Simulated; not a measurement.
Hs69+, 39 electrons, occupied as [Kr] 4d3.

Method: Dirac Kohn-Sham, BLYP, spin-unpolarised, spherical densities, finite nucleus; open shells are shared between the two j in proportion to 2j + 1; Fermi nuclear charge, rms radius 5.97 fm (estimated from 0.836 A^(1/3) + 0.57 fm); computed with a radial shooting solver on a logarithmic mesh with Libxc functionals.

Energy parts (Ry):
total: -77296.7280
kinetic: 109056.8695
electron-nucleus: -198092.9278
Hartree: 12680.8235
exchange-correlation: -941.4931

Orbitals (lengths in bohr, moments of r in powers of bohr):
orbital  occ.  eigenvalue (Ry)      <r>       <r^4>      <r^2>
1s1/2       2        -13074.68  0.01052   7.872e-08  0.0001601
2s1/2       2        -2867.113  0.04315   9.649e-06   0.002285
2p1/2       2        -2798.140  0.03384   5.132e-06   0.001495
2p3/2       4        -2147.882  0.04648  0.00001374   0.002638
3s1/2       2        -985.2718   0.1126   0.0003291    0.01469
3p1/2       2        -953.1405   0.1044   0.0002666    0.01287
3p3/2       4        -792.7113   0.1258   0.0005261    0.01842
3d3/2       4        -744.0492   0.1073   0.0003137    0.01347
3d5/2       6        -715.0025   0.1132   0.0003737    0.01487
4s1/2       2        -464.8589   0.2274    0.004804    0.05856
4p1/2       2        -450.0608   0.2217    0.004505    0.05614
4p3/2       4        -395.3278   0.2531    0.007462    0.07281
4d3/2     1.2        -373.4688   0.2397    0.006380    0.06603
4d5/2     1.8        -363.3317   0.2476    0.007183    0.07027
4f5/2       0        -338.6317   0.2205    0.004596    0.05476
4f7/2       0        -335.2536   0.2241    0.004848    0.05643
5s1/2       0        -268.8977   0.3899     0.03922     0.1706
5p1/2       0        -261.6184   0.3872     0.03893     0.1692
5p3/2       0        -237.4457   0.4299     0.05834     0.2080

The highest occupied level is 4d5/2 at -4943.4 eV. The density falls to 0.001 e/bohr^3 at r = 0.69 bohr.

The run behind this needed 0.11 s of wall time on one thread (processor not recorded).
